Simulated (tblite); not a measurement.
Task: Give a GFN2-xTB geometry of InChI=1S/C6H10OP2/c7-9(6-8)4-2-1-3-5-9/h2-5H,1,6,8H2.

Result: 
Z-matrix in Å and degrees, rows numbered from 1:
```
O 
P   1  1.4655
C   2  1.8488  1  113.35
P   3  1.8588  2  112.64  1   -60.66
C   2  1.8053  1  115.89  3   119.57
C   5  1.3252  2  121.15  1   148.92
C   6  1.4978  5  124.49  2     1.47
C   7  1.4970  6  114.73  5   -31.68
C   8  1.3251  7  124.48  6    32.31
H   3  1.0919  2  111.09  1   176.36
H   3  1.0953  2  107.08  1    58.35
H   4  1.3926  3   94.87  2    40.78
H   4  1.3982  3   95.27  2   -51.70
H   5  1.0815  2  116.29  1   -27.53
H   6  1.0831  5  120.30  2  -178.74
H   7  1.0970  6  108.42  5    89.71
H   7  1.0928  6  109.20  5  -154.67
H   8  1.0832  7  115.32  6  -147.74
H   9  1.0820  2  116.26  1    25.80
```

The C–C distances run from 1.325 Å (C8=C9, drawn double) to 1.498 Å (C6–C7, drawn single), a spread of 0.173 Å. The C–P distances run from 1.804 Å (P2–C9, drawn single) to 1.859 Å (C3–P4, drawn single), a spread of 0.055 Å. The 6-membered ring P2–C5–C6–C7–C8–C9 has internal angles of 101.1° to 124.5° (sum 707°, against 720° for a flat polygon); it is puckered, 0.17 Å rms from its mean plane, widest ring torsion 32°. P4 (phosphine phosphorus) is pyramidal (angles 95.3°, 94.9° and 92.0°, sum 282.2°, 0.81 Å off the plane of its three neighbours).

The geometry is computed with GFN2-xTB (gas phase).

Point group: C1 (no symmetry element, even within 0.4 Å). Its GFN2-xTB frequencies are all real (lowest 35 cm⁻¹). One conformer, not necessarily the lowest (O1–P2–C3–P4 -61°, P2–C3–P4–H 41° and -52°, O1–P2–C5–C6 149°, C5–C6–C7–C8 -32°, C6–C7–C8–C9 32°, O1–P2–C9–C8 -149°).

Time: 1.9 s wall. Hardware: one thread, Arm Neoverse V1 (aarch64), on a shared host. These figures are those of the optimisation.
